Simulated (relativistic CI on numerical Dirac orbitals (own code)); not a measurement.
**Hs7+: q coefficients and field-shift factors**

Calculated at this level of theory: Dirac-Coulomb-Breit CI, KLI orbitals optimised for each configuration, derivatives by finite differences, unscaled Slater integrals, QED left out (own radial code, finite nucleus).

Configurations in the expansion (outside the closed core [Xe] 4f14 5d10 6s2): 5f¹⁴6p⁶6d, 5f¹⁴6p⁶7s, 5f¹⁴6p⁶6f, 5f¹⁴6p⁶7p, 5f¹⁴6p⁵6d², 5f¹⁴6p⁶7d, 5f¹³6p⁶7s², 5f¹³6p⁶6d². Levels of other configurations are missing.

With x = (α/α₀)² − 1 an excitation energy changes as ω = ω₀ + qx; K = 2q/ω₀ is the relative enhancement. Terms are leading LS components, so labels can repeat. The field-shift factor is F = δν/δ⟨r²⟩ for the transition from the lowest level.

Lowest level 5f¹⁴6p⁶6d ²D3/2.

| Level | ω₀ (cm⁻¹) | q (cm⁻¹) | K | F (GHz/fm²) |
| --- | --- | --- | --- | --- |
| 5f¹⁴6p⁶6d ²D5/2 | 22740 | 17320 | 1.52 | 28.2 |
| 5f¹⁴6p⁶7s ²S1/2 | 79629 | -167200 | -4.2 | 1140 |
| 5f¹⁴6p⁶7p ²P°1/2 | 164641 | -135800 | -1.65 | 294 |
| 5f¹⁴6p⁶7p ²P°3/2 | 228966 | -26040 | -0.227 | 125 |
| 5f¹⁴6p⁶6f ²F°5/2 | 305859 | -951.7 | -0.00622 | 126 |
| 5f¹⁴6p⁵6d² ⁴D°1/2 | 308665 | 18210 | 0.118 | 115 |
| 5f¹⁴6p⁶6f ²F°7/2 | 309541 | -372.1 | -0.0024 | 128 |
| 5f¹⁴6p⁵6d² ⁴D°3/2 | 309665 | 15660 | 0.101 | 115 |
| 5f¹⁴6p⁵6d² ⁴F°5/2 | 317718 | 15920 | 0.1 | 120 |
| 5f¹⁴6p⁵6d² ⁴G°7/2 | 323831 | 11770 | 0.0727 | 122 |
| 5f¹⁴6p⁵6d² ⁴P°5/2 | 328314 | 23420 | 0.143 | 142 |
| 5f¹⁴6p⁵6d² ⁴P°3/2 | 334279 | -8308 | -0.0497 | 141 |
| 5f¹⁴6p⁵6d² ⁴D°7/2 | 335838 | 27470 | 0.164 | 145 |

At this charge configurations can still be misplaced by up to about 7 % of their energy. Levels and lines within the n = 5 or 6 shells can be off by up to 10 % or somewhat more, and those that change n by about 2 %, since core polarisation is missing. Levels that differ in their count of f electrons can be misplaced by several ten thousand cm⁻¹, since the correlation energy of f electrons is missing or only estimated; rates across such gaps can be off by orders of magnitude.
